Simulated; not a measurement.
Question: All-electron atom: Pa LXIX in [Ar] 3d5 (the NIST ground configuration). Method: scalar-relativistic Kohn-Sham, PBEsol, spin-polarised, spherical densities, finite nucleus; open shells are filled with parallel spins first (spin-orbit coupling, left out, can overturn this in heavy ions); Fermi nuclear charge, rms radius 5.6995 fm; computed with a radial shooting solver on a logarithmic mesh with Libxc functionals. Some entries of the table are withheld. Estimate them.

orbital  occ.  eigenvalue (hartree)  <r> (bohr)  r(max) (bohr)
1s up       1             -4334.944     0.01388       0.008293
1s down     1             -4334.922     0.01388       0.008293
2s up       1             -956.0338     0.05803        0.04905
2s down     1             -954.9148     0.05798        0.04902
2p up       3             -828.6940     0.05381        0.04173
2p down     3             -827.7368     0.05375        0.04169
3s up       1             -360.7844      0.1445         0.1357
3s down     1             -359.4099      0.1448         0.1359
3p up       3             -324.5035      0.1465         0.1370
3p down     3             -323.1622      0.1468         0.1372
3d up       5             -296.3568         (1)         0.1105
3d down     0             -294.6693         (2)         0.1107

Answer: 
(1) 3d up <r> (bohr): 0.1313
(2) 3d down <r> (bohr): 0.1317

The calculation behind this needed 0.13 s of wall time on one thread (processor not recorded).
